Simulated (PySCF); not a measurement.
Species: C2H7FGeO.
SMILES: `C[O][Ge@H]([CH3])[F]`

Torsions of this conformer, `[CH3:1][O:2][Ge@H:3]([CH3:4])[F:5]`: C1–O2–Ge3–C4 179°.

The closed-shell ground state was solved at several levels (PySCF, density fitting, gas phase). Geometry: PBE0-D3(BJ)/def2-SVP, one conformer, isolated molecule. The calculation is non-relativistic and has no spin–orbit coupling, an omission that weighs most on germanium.

| level | basis functions | total energy (Eh) | HOMO (eV) | LUMO (eV) | gap (eV) | dipole (D) |
| --- | --- | --- | --- | --- | --- | --- |
| PBE0/6-31G* | 102 | -2331.7150 | -7.86 | 1.26 | 9.12 | 1.82 |
| PBE0/def2-SVPD | 180 | -2331.5798 | -8.19 | 0.53 | 8.72 | 2.02 |
| BHandHLYP/pcSseg-1 | 144 | -2332.1543 | -9.66 | 1.93 | 11.59 | 1.98 |
| PBE0/cc-pVTZ | 261 | -2332.1527 | -8.08 | 0.91 | 8.99 | 1.89 |
| KT3/pcSseg-1 | 144 | -2343.7389 | -6.65 | 0.01 | 6.66 | 1.75 |
| PBE0/pcSseg-0 | 75 | -2329.0475 | -7.93 | 1.32 | 9.25 | 1.79 |
| PBE0/def2-SVP | 123 | -2331.5570 | -7.99 | 1.32 | 9.31 | 1.83 |
| PBE0/def2-TZVPD | 271 | -2332.1279 | -8.15 | 0.25 | 8.40 | 1.97 |
| wB97X-D/pcSseg-1 | 144 | -2332.3035 | -10.04 | 2.91 | 12.95 | 1.90 |
| LC-wPBE/def2-SVPD | 180 | -2331.7070 | -11.00 | 2.19 | 13.19 | 2.03 |
| B97-D/pcSseg-1 | 144 | -2333.2092 | -6.53 | 0.16 | 6.69 | 1.77 |
| KT2/pcSseg-1 | 144 | -2344.5722 | -6.63 | -0.07 | 6.56 | 1.74 |
| PBE0/cc-pVDZ | 118 | -2331.9859 | -7.89 | 1.29 | 9.18 | 1.88 |

**Question.** What might B3LYP/def2-SVPD (180 basis functions) give for the same quantities?

**Answer.** Total energy -2332.1651 Eh, HOMO -7.96 eV, LUMO 0.23 eV, gap 8.19 eV, dipole 2.01 D.

**Question.** Over all these levels, which gives the widest orbital gap and which the narrowest?

**Answer.** LC-wPBE/def2-SVPD (range-separated hybrid) has the widest, 13.19 eV, and KT2/pcSseg-1 (GGA) the narrowest, 6.56 eV. Functional and basis both differ between the two, so the spread mixes both effects.

**Question.** How much does the basis alone move the frontier levels among the 7 PBE0 rows?

**Answer.** The HOMO by 0.33 eV and the LUMO by 1.07 eV. By rising basis size (HOMO, LUMO in eV): pcSseg-0 -7.93, 1.32; 6-31G* -7.86, 1.26; cc-pVDZ -7.89, 1.29; def2-SVP -7.99, 1.32; def2-SVPD -8.19, 0.53; cc-pVTZ -8.08, 0.91; def2-TZVPD -8.15, 0.25.

**Question.** How far do the dipole and the HOMO energy spread over the levels?

**Answer.** The dipole runs from 1.74 to 2.03 D (mean 1.88 D) and the HOMO from -11.00 to -6.53 eV.

The pairwise dispersion term of B97-D and wB97X-D wasn't added to the energies; at a given geometry it leaves orbitals and properties as they are.

Run times: 14 timed runs behind this (inputs of 12 atoms) took 10 s to 2.8 min of wall time each (median 20 s), on one thread of various Arm Neoverse and Intel Xeon processors. Of these: TDDFT PBE0/6-31G*, 10 s; TDDFT PBE0/def2-SVP, 13 s; B97-D/pcSseg-1 NMR shielding, 20 s; PBE0/cc-pVDZ NMR shielding, 24 s; PBE0/cc-pVTZ NMR shielding, 73 s; TDDFT LC-wPBE/def2-SVPD, 2.8 min. The times give a sense of scale, and aren't a controlled comparison. The hosts were shared with other jobs, which can slow a run.
